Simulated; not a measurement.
Reactions of Ge4H14Si2 (`[GeH3][SiH2][GeH2][SiH2][GeH2][GeH3]`).

Gas-phase electronic energies from the program, PBE0-D4/def2-TZVP geometries. CCSD(T)/CBS adds triple-zeta CCSD(T) − MP2 to the extrapolated MP2 energy (def2 sets, frozen cores). This one scheme is used for every species. For Ge outer-core shells are correlated without core-valence functions, which leaves a few kJ/mol of doubt a bond. Scalar relativity is left out up to krypton. Each species was taken in one conformer, which may not be the lowest.

```csv
reaction,HF/CBS(def2) (kJ/mol),CCSD(T)/CBS(def2) (kJ/mol)
`[GeH3][SiH2][GeH2][SiH2][GeH2][GeH3]` + `N=C1O[SiH2]1` → `[GeH3]/[N]=C1\O[SiH2]1` + `[GeH3][SiH2][GeH2][SiH2][GeH3]`,8,29
`[GeH3][SiH2][GeH2][SiH2][GeH2][GeH3]` + H₂S → `[SH][GeH3]` + `[SiH3][GeH2][SiH2][GeH2][GeH3]`,-43,-14
`[GeH3][SiH2][GeH2][SiH2][GeH2][GeH3]` + HCl → `[Cl][GeH3]` + `[SiH3][GeH2][SiH2][GeH2][GeH3]`,-83,-40
`[GeH3][SiH2][GeH2][SiH2][GeH2][GeH3]` + `[NH2][AlH2]` → `[AlH2][NH][SiH2][GeH3]` + `[GeH3][SiH2][GeH2][GeH3]`,-48,-13
`[GeH3][SiH2][GeH2][SiH2][GeH2][GeH3]` + `O[SiH2]S` → `O[SiH2][S][GeH3]` + `[SiH3][GeH2][SiH2][GeH2][GeH3]`,-41,-20
`[GeH3][SiH2][GeH2][SiH2][GeH2][GeH3]` + `N[SiH2][SiH3]` → `[SiH3][SiH2][NH][GeH3]` + `[SiH3][GeH2][SiH2][GeH2][GeH3]`,-9,17
`[GeH3][SiH2][GeH2][SiH2][GeH2][GeH3]` + `BS` → `B[S][GeH3]` + `[GeH3][SiH2][GeH2][SiH2][GeH3]`,-18,2
`[GeH3][SiH2][GeH2][SiH2][GeH2][GeH3]` + dimethylamine → `C[N](C)[GeH3]` + `[GeH3][SiH2][GeH2][SiH2][GeH3]`,29,42
`[GeH3][SiH2][GeH2][SiH2][GeH2][GeH3]` + `N=C=S` → `S=C=[N][GeH3]` + `[GeH3][SiH2][GeH2][SiH2][GeH3]`,-52,-8
`[GeH3][SiH2][GeH2][SiH2][GeH2][GeH3]` + NH₃ → `N[SiH2][GeH3]` + `[GeH3][SiH2][GeH2][GeH3]`,-42,0
```

Largest T1 diagnostic: 0.019, for `N=C=S`.

Wall times of runs on species here (2 to 20 atoms): PBE0-D4/def2-TZVP relaxation (24 runs), 0.6 to 97 s each on 2 to 6 threads, plus one NVIDIA H100 GPU for 4 of the runs; PBE0-D4/def2-TZVP vibrational analysis (19 runs), 1.5 s to 5.2 min each on 2 to 4 threads, plus one NVIDIA H100 GPU for one of the runs. They ran on various AMD EPYC, Arm Neoverse and Intel Xeon processors (where recorded). Some hosts and some GPUs were shared, and the program was a development build.
